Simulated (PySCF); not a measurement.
# Spin-rotation constants: `C=Cc1ccc(C)cc1`, C$_{9}$H$_{10}$

Molfile (atoms numbered from 1):
```
C9H10
     RDKit          3D

 19 19  0  0  0  0  0  0  0  0999 V2000
    3.3692    0.0488   -0.9739 C   0  0  0  0  0  0  0  0  0  0  0  0
    2.5339    0.5607   -0.0775 C   0  0  0  0  0  0  0  0  0  0  0  0
    1.1103    0.2782    0.0527 C   0  0  0  0  0  0  0  0  0  0  0  0
    0.4378   -0.6488   -0.7449 C   0  0  0  0  0  0  0  0  0  0  0  0
   -0.9122   -0.8790   -0.5776 C   0  0  0  0  0  0  0  0  0  0  0  0
   -1.6441   -0.1972    0.3887 C   0  0  0  0  0  0  0  0  0  0  0  0
   -3.1137   -0.4397    0.5476 C   0  0  0  0  0  0  0  0  0  0  0  0
   -0.9795    0.7272    1.1845 C   0  0  0  0  0  0  0  0  0  0  0  0
    0.3717    0.9593    1.0213 C   0  0  0  0  0  0  0  0  0  0  0  0
    3.0596   -0.6572   -1.7256 H   0  0  0  0  0  0  0  0  0  0  0  0
    4.4097    0.3245   -0.9899 H   0  0  0  0  0  0  0  0  0  0  0  0
    2.9169    1.2707    0.6465 H   0  0  0  0  0  0  0  0  0  0  0  0
    0.9760   -1.1987   -1.5015 H   0  0  0  0  0  0  0  0  0  0  0  0
   -1.4122   -1.6028   -1.2062 H   0  0  0  0  0  0  0  0  0  0  0  0
   -3.6695    0.1679   -0.1677 H   0  0  0  0  0  0  0  0  0  0  0  0
   -3.4476   -0.1734    1.5478 H   0  0  0  0  0  0  0  0  0  0  0  0
   -3.3569   -1.4834    0.3598 H   0  0  0  0  0  0  0  0  0  0  0  0
   -1.5268    1.2688    1.9434 H   0  0  0  0  0  0  0  0  0  0  0  0
    0.8676    1.6834    1.6531 H   0  0  0  0  0  0  0  0  0  0  0  0
  1  2  2  0
  2  3  1  0
  3  4  1  0
  4  5  2  0
  5  6  1  0
  6  7  1  0
  6  8  2  0
  8  9  1  0
  9  3  2  0
  1 10  1  0
  1 11  1  0
  2 12  1  0
  4 13  1  0
  5 14  1  0
  7 15  1  0
  7 16  1  0
  7 17  1  0
  8 18  1  0
  9 19  1  0
M  END
```

Level of theory: GIAO PBE/pcSseg-1 magnetisability, rotational g tensor and spin-rotation constants, non-relativistic, gas phase in PySCF 2.14.0. Geometry: GFN2-xTB.

(1) Give the nuclear spin-rotation constants along the inertial axes (H = +C I·J) beside the isotropic shieldings.

Answers

(1) Rotational constants 5.0002, 0.9962, 0.8351 GHz. A star marks the isotopologue with that one atom substituted, in its own axes.
| atom | isotope | Caa (kHz) | Cbb (kHz) | Ccc (kHz) | mean (kHz) | σ (ppm) |
| --- | --- | --- | --- | --- | --- | --- |
| H10 | 1H | -0.419 | 0.084 | -0.093 | -0.143 | 25.5 |
| H11 | 1H | 0.432 | -0.095 | -0.095 | 0.081 | 26.2 |
| H12 | 1H | -0.347 | 0.083 | -0.094 | -0.119 | 24.9 |
| H13 | 1H | -0.145 | 0.050 | -0.083 | -0.059 | 23.7 |
| H14 | 1H | -0.349 | 0.083 | -0.086 | -0.117 | 24.3 |
| H15 | 1H | -0.434 | -0.108 | 0.019 | -0.174 | 28.9 |
| H16 | 1H | -0.333 | -0.022 | -0.077 | -0.144 | 29.4 |
| H17 | 1H | -0.444 | -0.022 | -0.056 | -0.174 | 29.3 |
| H18 | 1H | -0.147 | 0.044 | -0.087 | -0.063 | 24.3 |
| H19 | 1H | -0.344 | 0.083 | -0.090 | -0.117 | 24.5 |
| C1 | 13C* | 1.965 | 0.360 | 0.105 | 0.810 | 68.2 |
| C2 | 13C* | 2.069 | 0.432 | 0.142 | 0.881 | 39.0 |
| C3 | 13C* | 2.424 | 0.399 | 0.090 | 0.971 | 45.4 |
| C4 | 13C* | 1.957 | 0.434 | 0.089 | 0.827 | 57.6 |
| C5 | 13C* | 1.848 | 0.460 | 0.113 | 0.807 | 50.4 |
| C6 | 13C* | 2.519 | 0.393 | 0.095 | 1.002 | 40.9 |
| C7 | 13C* | 0.656 | 0.160 | 0.151 | 0.322 | 157.7 |

For the geometry as given, no vibrational averaging.

Time and hardware: the PySCF run behind this (19 atoms in its input) took 1.8 min of wall time on one thread of AMD EPYC 7R43, with a peak memory of 0.7 GiB. The host was shared, so the time is rough.
